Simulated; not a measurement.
`[SiH3][CH]1[AlH][SiH2]1` + `[SiH3][GaH][SH]` → `[SiH3][S][GaH][SiH3]` + `[CH2]1[AlH][SiH2]1` at 400 K and 1 bar (ligand exchange at the Si–C bond).

Calculated with an electronic-structure code (gas phase, PBE0-D4/def2-TZVP geometries, no zero-point term in ΔE). CBS: MP2 limit from def2 TZ/QZ plus the TZ coupled-cluster correction, frozen cores. For Ga outer-core shells are correlated without core-valence functions, which leaves a few kJ/mol of doubt a bond. Scalar relativity is left out up to krypton. One conformer a species, not always the lowest. Close contacts that the SMILES don't draw, and that count in the energies: H···Al 1.90 Å in `[SiH3][CH]1[AlH][SiH2]1`.

```json
{"species": "`[SiH3][CH]1[AlH][SiH2]1`", "CCSD(T)/CBS energy (Eh)": "-862.38826", "H − E (kJ/mol)": "204.0", "S (J/(mol·K))": "368.7"}
{"species": "`[SiH3][GaH][SH]`", "CCSD(T)/CBS energy (Eh)": "-2613.82650", "H − E (kJ/mol)": "138.4", "S (J/(mol·K))": "381.4"}
{"species": "`[SiH3][S][GaH][SiH3]`", "CCSD(T)/CBS energy (Eh)": "-2904.12965", "H − E (kJ/mol)": "195.1", "S (J/(mol·K))": "455.4"}
{"species": "`[CH2]1[AlH][SiH2]1`", "CCSD(T)/CBS energy (Eh)": "-572.08710", "H − E (kJ/mol)": "151.2", "S (J/(mol·K))": "330.2"}
```

H − E and S are ideal-gas, rigid-rotor, harmonic terms from PBE0-D4/def2-TZVP, for one conformer and one mirror image of each species. 1 Eh = 2625.50 kJ/mol, R = 8.31446 J/(mol·K).

Problem. By hand: ΔE, ΔH, ΔS and ΔG.

Solution. ΔE = (-2904.12965) + (-572.08710) − (-862.38826) − (-2613.82650) = -0.00199 Eh = -5.2 kJ/mol. Δ(H − E) = 195.1 + 151.2 − 204.0 − 138.4 = 3.9, so ΔH = -1.3 kJ/mol. ΔS = 455.4 + 330.2 − 368.7 − 381.4 = 35.5 J/(mol·K). ΔG = -1.3 − 400 × (35.5)/1000 = -15.5 kJ/mol.

Problem. By hand: the equilibrium constant, and the temperature at which ΔG would vanish if ΔH and ΔS stayed fixed.

Solution. log₁₀ K = −ΔG/(RT ln 10) = 2.0. ΔH and −TΔS have one sign here, so there is no such temperature. One of them is within its doubt of zero, so this could turn.

TΔS isn't small against ΔH here. A doubt of 5 kJ/mol in ΔE shifts log₁₀ K by 0.7 here. Other conformers and mirror images would add mixing entropy, several J/(mol·K) or more a flexible species. Modes under 60 cm⁻¹, often nearly free rotors, make the harmonic entropy too high. These are equilibria of isolated gas molecules and say nothing of rates. Largest T1 diagnostic: 0.014 (customary marks: 0.02 for closed shells, 0.045 for open ones).

Wall-clock times of runs on species here (8 to 11 atoms): PBE0-D4/def2-TZVP relaxation (4 runs), 30 to 79 s each; PBE0-D4/def2-TZVP vibrational analysis (4 runs), 74 s to 4.3 min each. They ran on 2 to 4 threads of various Arm Neoverse and Intel Xeon processors. The hosts were shared with other jobs. The program was a development build.
